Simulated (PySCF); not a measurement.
## Dipole moment and polarisability of `CN1C[Si@@](N)(F)[SiH2]1`

Compound: C₂H₉FN₂Si₂.
Geometry (GFN2-xTB, Å), atoms numbered from 1 in this order:
```xyz
16
C2H9FN2Si2 angstrom
C     -2.1818   -0.9480    0.1309
N     -0.9604   -0.2028    0.1256
C      0.2725   -0.9289   -0.1738
Si     1.4460    0.6020   -0.0688
N      2.7747    0.6610    1.0183
F      2.2167    0.7752   -1.4898
Si    -0.6444    1.4837    0.2971
H     -2.1556   -1.7415    0.8880
H     -3.0119   -0.2817    0.3559
H     -2.3654   -1.4184   -0.8433
H      0.2119   -1.4136   -1.1551
H      0.4347   -1.7237    0.5637
H      3.6850    0.3724    0.6979
H      2.6498    0.4586    1.9943
H     -1.3177    2.3304   -0.7028
H     -1.0617    1.9843    1.6180
```

Level: PBE0/def2-SVPD (PySCF), static field, nuclei fixed, core orbitals frozen in the response. The polarisability tensor in these axes (au):

```
x   104.61   1.31   1.04
y     1.31  92.62   2.74
z     1.04   2.74  77.75
```

Question: Give the principal values, the mean and the anisotropy Δα = √{½[(α1 − α2)² + (α2 − α3)² + (α1 − α3)²]}.

Answer: Principal values 77.23, 92.92 and 104.82 au; mean 91.66 au = 13.58 Å³ = 15.11 × 10⁻⁴⁰ C²·m²/J; Δα = 23.97 au (26 % of the mean).

Question: What is the dipole moment, and where does it point?

Answer: (-0.21, -1.30, 1.83) D, 2.26 D in size, pointing from the negative to the positive side. Measured along this direction, the outermost atoms are F6 and H15 at the negative end and H8 at the positive end.

Question: Directions of the eigenvectors, and the extent of the frame along each?

Answer: Largest value along (0.99, 0.12, 0.05), where the nuclei span 6.74 Å; middle along (-0.12, 0.98, 0.17), 3.99 Å; least along (-0.03, -0.17, 0.98), 3.47 Å. The response follows the extents in order.

Question: Form Σ f/ω² (atomic units) for the 8 lowest TDDFT singlets, given as eV and f, and set it beside the mean polarisability, which is this sum over all singlets: 4.86, 0.0055; 5.03, 0.0151; 5.56, 0.0126; 5.68, 0.0216; 5.97, 0.0346; 6.16, 0.0073; 6.31, 0.0420; 6.51, 0.0132.

Answer: They add up to 3.28 au, 3.6 % of the 91.66 au; the largest single term is 0.78 au, from the state at 6.31 eV. Terms in order: 0.17, 0.44, 0.30, 0.49, 0.72, 0.14, 0.78, 0.23 au. Higher excitations give the rest. The strengths listed sum to 0.152.

Question: In a dilute gas of rigid molecules at 273 K, how does the orientational term μ²/3kT compare with the electronic polarisability?

Answer: In Gaussian units μ²/3kT = 45.06 Å³ against 13.58 Å³, a ratio of 3.32; the Debye molar polarisation (4π/3)N_A(α + μ²/3kT) is 147.9 cm³/mol, leaving out the vibrational part.

Question: Give the eigenvalues of the traceless quadrupole moment Θ = ½Σq(3rr − r²1), origin at the centre of nuclear charge.

Answer: -6.78, -2.19, 8.97 D·Å. The values depend on the origin, since the dipole doesn't vanish. The electronic extent ⟨r²⟩ about the same centre is 1214 bohr², a root-mean-square distance of 2.17 Å for the 72 electrons.

Question: Find the Langevin capture rate constant for H3O+ (19.018 u) meeting this molecule (136.029 u), k = 2.342 × 10⁻⁹ cm³/s × √(α in Å³ / reduced mass in u).

Answer: The reduced mass is 16.69 u, so k = 2.11 × 10⁻⁹ cm³/s. The formula leaves out the permanent dipole, which adds to the capture rate.

Isolated species at its GFN2-xTB geometry (one conformer only).

These values come from a run that also computed excited states. On one thread of an Arm Neoverse N1, on a shared host, this took 76 s and 0.88 GiB of memory at its peak.
